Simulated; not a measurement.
The numbers below are computed, except where a source is named.
Lv, configuration [Rn] 5f14 6d10 7s1 7p5 (a chosen configuration; the ground configuration is not known).

Code: a radial shooting solver on a logarithmic mesh with Libxc functionals. Model: Dirac Kohn-Sham, PBE, spin-unpolarised, spherical densities, finite nucleus; open shells fill j = l - 1/2 first; Fermi nuclear charge, rms radius 6.12 fm (estimated from 0.836 A^(1/3) + 0.57 fm).

Energy parts (hartree):
total: -52238.7845
kinetic: 77909.6885
electron-nucleus: -147729.5562
Hartree: 18337.9189
exchange-correlation: -756.8356

Orbitals (lengths in bohr, moments of r in powers of bohr):
orbital  occ.  eigenvalue (hartree)      <r^4>
1s1/2       2             -7753.448  4.950e-08
2s1/2       2             -1604.150  5.759e-06
2p1/2       2             -1570.077  2.895e-06
2p3/2       4             -1080.633  9.979e-06
3s1/2       2             -433.7194  0.0002101
3p1/2       2             -415.6100  0.0001661
3p3/2       4             -296.5215  0.0004037
3d3/2       4             -266.7757  0.0002407
3d5/2       6             -247.4282  0.0002987
4s1/2       2             -126.3982   0.003929
4p1/2       2             -117.1899   0.003721
4p3/2       4             -82.85392   0.007926
4d3/2       4             -68.26159   0.007400
4d5/2       6             -62.95160   0.008811
4f5/2       6             -43.85889   0.006996
4f7/2       8             -42.27830   0.007584
5s1/2       2             -34.20789    0.05542
5p1/2       2             -29.96178    0.05925
5p3/2       4             -19.87634     0.1238
5d3/2       4             -13.62218     0.1580
5d5/2       6             -12.23359     0.1890
5f5/2       6              -4.76749     0.3486
5f7/2       8              -4.45409     0.3831
6s1/2       2              -6.97482     0.8748
6p1/2       2              -5.35191      1.107
6p3/2       4              -3.04708      2.677
6d3/2       4              -1.11697      6.804
6d5/2       6              -0.91028      9.011
7s1/2       1              -0.80424      27.24
7p1/2       2              -0.41197      57.99
7p3/2       3              -0.16379      254.2

The highest occupied level is 7p3/2 at -4.457 eV. The density falls to 0.001 e/bohr^3 at r = 4.96 bohr.

The calculation behind this needed 0.25 s of wall time on one thread (processor not recorded).
